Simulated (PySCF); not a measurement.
# ²⁹Si chemical shifts

Theoretical values (PySCF): coordinates at the PBE0-D3(BJ)/def2-SVP level, NMR shieldings at PBE0/pcSseg-1/GIAO. No relativistic terms, single conformer, equivalent nuclei averaged, no solvent model.

Shieldings were converted by a linear fit to measured shifts: ²⁹Si (scatter 9.7 ppm rms, 23.4 ppm with the 5 outliers that the fit left out vs TMS, solution or neat liquid). Occasional misses reach two or three times the rms, and more in compound classes unlike the fitted ones.

**Question.** Give the ²⁹Si shifts of `C[Si@@H](O[SiH3])C(F)(F)F`, `FC(F)(F)C[SiH2]O[SiH3]`, `O=C[SiH2]F`, `FC(F)=C(F)/C=C\O[SiH3]`.

**Answer.** 
| compound | environment | δ (ppm) |
| --- | --- | --- |
| [CH3:1][Si@@H:2]([O:3][SiH3:4])[C:5]([F:6])([F:7])[F:8] | Si2: silicon bonded to 2 C, O, H | -23.7 |
| [CH3:1][Si@@H:2]([O:3][SiH3:4])[C:5]([F:6])([F:7])[F:8] | Si4: silicon bonded to O, 3 H | -41.3 |
| [F:1][C:2]([F:3])([F:4])[CH2:5][SiH2:6][O:7][SiH3:8] | Si6: silicon bonded to C, O, 2 H | -28.3 |
| [F:1][C:2]([F:3])([F:4])[CH2:5][SiH2:6][O:7][SiH3:8] | Si8: silicon bonded to O, 3 H | -43.2 |
| O=C[SiH2]F | silicon bonded to C, F, 2 H | -42.1 |
| FC(F)=C(F)/C=C\O[SiH3] | silicon bonded to O, 3 H | -35.9 |

Run times: 4 timed runs behind this (PBE0/pcSseg-1 NMR shielding; inputs of 7 to 15 atoms) took 3.9 to 47 s of wall time each, on one thread of Arm Neoverse N1 or Arm Neoverse V2 (where recorded). Some hosts were shared, so the times are rough.
